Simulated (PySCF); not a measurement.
A GIAO shielding run with PySCF 2.14.0 with density-fitted response routines (density fitting, scalar relativity only through the core potential, gas phase) on In(AsMe3)H3 (SMILES [H][In]([H])([H])<-[As](C)(C)C):

```
$ OMP_NUM_THREADS=1 python probes_run.py task.json out

{"job": {"kind": "nmr", "xc": "PBE0", "basis": {"default": "pcSseg-1", "In": "def2-TZVP"}}, "charge": 0, "multiplicity": 1}
In     0.028173     0.013133    -2.789922
As    -0.011013    -0.006115     0.002913
C      0.710989     1.574909     0.871344
C     -1.742199    -0.168672     0.871391
C      0.993716    -1.421166     0.876559
H      0.660163     1.483679     1.966022
H      0.137101     2.453839     0.546246
H      1.756433     1.708303     0.559990
H     -2.379262     0.671810     0.562423
H     -2.218836    -1.104206     0.546852
H     -1.635119    -0.168235     1.965876
H      0.599762    -2.394280     0.551926
H      2.046514    -1.352706     0.569380
H      0.921139    -1.338813     1.970711
H      1.763950    -0.011789    -2.961151
H     -0.805681     1.528654    -3.009611
H     -0.854361    -1.468955    -3.040679
```

Hardware: 1 thread of an Arm Neoverse V1, shared host. The job also computes population analyses, field gradients.

Problem. How large is the calculation?

Solution. 84 electrons, 202 basis functions and 1098 auxiliary functions.

Problem. How long does it take, and how much memory does it need?

Solution. 39 s of wall time, with 12 SCF cycles and 4 response iterations; peak memory 1.2 GiB. Times on a shared host scatter by some tens of per cent.

Problem. And these other runs on the same molecule and hardware: GIAO shielding at KT2/pcSseg-1 (def2-TZVP on In)?

Solution. KT2/pcSseg-1 (def2-TZVP on In): 202 functions, 48 s.
